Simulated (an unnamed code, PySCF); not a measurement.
Species: silicic acid, sum formula H4SiO4, charge 0, multiplicity 1. 
Structure (B3LYP-D3(BJ)/def2-TZVP (unnamed code) minimum search):
SMILES: O[Si](O)(O)O
```xyz
9

O      0.7087     1.1979    -0.8589
Si     0.0000     0.0000     0.0000
O     -1.0360     0.7249     1.0373
O     -0.6792    -1.0119    -1.0906
O      1.0065    -0.9109     0.9122
H      0.9116     2.0123    -0.3920
H     -1.3277     0.2134     1.7961
H     -1.0750    -0.6154    -1.8708
H      1.4911    -1.6103     0.4667
```
Charge 0, spin multiplicity 1.

Property: atomisation energy (electronic, to ground-state atoms), in kcal/mol. Valence correlation only, unless marked. UHF or UKS for open shells. Spin-orbit coupling is left out. No relativistic terms. The coupled-cluster limit lacks core correlation, which all-electron functionals hold. Basis-set limits of correlation are two-point, X^-3; Hartree-Fock from the larger set. [CCSD(T)-MP2]/basis is that difference in the basis named.

| level | program | atomisation energy (kcal/mol) | rough core time |
|---|---|---|---|
| HF/6-31G | unnamed code | 469.6 | - |
| HF-D4/def2-TZVPD | PySCF + dftd4 | 634.8 | - |
| BLYP-D4/def2-TZVPD | unnamed code + dftd4 | 891.5 | under 20 s |
| PBE0/6-31G* | unnamed code | 844.3 | under 20 s |
| PBE0-D4/def2-TZVPD | unnamed code + dftd4 | 880.1 | under 20 s |
| PBE0/def2-QZVPP | unnamed code | 881.7 | under 20 s |
| r2SCAN0-D4/def2-TZVPD | unnamed code + dftd4 | 871.8 | under 20 s |
| r2SCAN0/def2-TZVPD | unnamed code | 870.6 | under 20 s |
| CAM-B3LYP-D3(BJ)/def2-TZVPD | unnamed code + dftd3 | 896.5 | under 20 s |
| LC-wPBE-D3(BJ)/def2-TZVPD | unnamed code + dftd3 | 891.2 | under 20 s |
| LC-wPBE/def2-TZVPD | unnamed code | 887.8 | under 20 s |
| B2GP-PLYP-D3(BJ)/def2-TZVPD | unnamed code + dftd3 | 884.1 | under 20 s |
| B2PLYP-D4/def2-TZVPD | unnamed code + dftd4 | 885.6 | under 20 s |
| MP2/cc-pV(T+d)Z | unnamed code | 904.3 | - |
| SCS-MP2/6-31G* | unnamed code | 803.6 | - |
| SCS-MP2/cc-pV(D+d)Z | unnamed code | 813.5 | - |
| CCSD/STO-3G | unnamed code | 631.0 | - |
| CCSD/6-31G | unnamed code | 653.0 | - |
| CCSD(T)/aug-cc-pV(T+d)Z | unnamed code | 881.6 | 8 min |
| RI-MP2/CBS(aug-cc-pV(T+d)Z,aug-cc-pV(Q+d)Z)+[CCSD(T)-MP2]/aug-cc-pV(D+d)Z | unnamed code | 905.4 | 110 s |
| RI-MP2/CBS(aug-cc-pV(T+d)Z,aug-cc-pV(Q+d)Z)+[CCSD(T)-MP2]/aug-cc-pV(T+d)Z | unnamed code | 906.4 | 9 min |

Core times are rough, on shared machines, summed over the molecules involved; a dash marks a level read off another run, or run on other hardware, by another program or under a memory cap.
